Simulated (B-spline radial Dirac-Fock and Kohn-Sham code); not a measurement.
**Energy-loss ionisation edge N7 (4f7/2) of Pu**

System: atomic plutonium, configuration [Rn] 5f6 7s2. Model: the first Born approximation with generalised oscillator strengths from a Dirac-Hartree-Slater potential (longitudinal and transverse terms; continuum final states only, so no white lines or fine structure). Program: a radial atomic solver. The edge is taken at 424.0 eV (tabulated value).

Edge shape dσ/dE in barn per eV:

| E − edge (eV) | 100 kV, 5 mrad | 100 kV, 10 mrad | 120 kV, 20 mrad |
| --- | --- | --- | --- |
| 1 | 3.39 | 5.79 | 7.86 |
| 3 | 2.95 | 5.11 | 7.23 |
| 6 | 2.68 | 4.76 | 7.12 |
| 10 | 2.56 | 4.65 | 7.38 |
| 15 | 2.52 | 4.65 | 7.66 |
| 20 | 2.56 | 4.74 | 7.85 |
| 30 | 3.07 | 5.63 | 8.96 |
| 40 | 4.61 | 8.29 | 12.3 |
| 50 | 7.59 | 13.5 | 19.1 |
| 65 | 14.4 | 25.6 | 35.0 |
| 80 | 22.3 | 39.8 | 54.1 |
| 100 | 31.3 | 56.6 | 77.3 |
| 125 | 36.7 | 67.6 | 93.4 |
| 150 | 37.3 | 69.9 | 98.1 |
| 200 | 32.3 | 62.5 | 90.4 |
| 250 | 25.8 | 51.8 | 77.1 |
| 300 | 20.2 | 41.9 | 64.2 |

For the first setting the maximum lies 150 eV above the edge, a delayed edge: the centrifugal barrier keeps slow electrons of high angular momentum away from the core. The intensity 300 eV above the edge is 54 % of the maximum.

Values without a named source are computed, but for edge energies of neutral atoms, which are taken from tables.
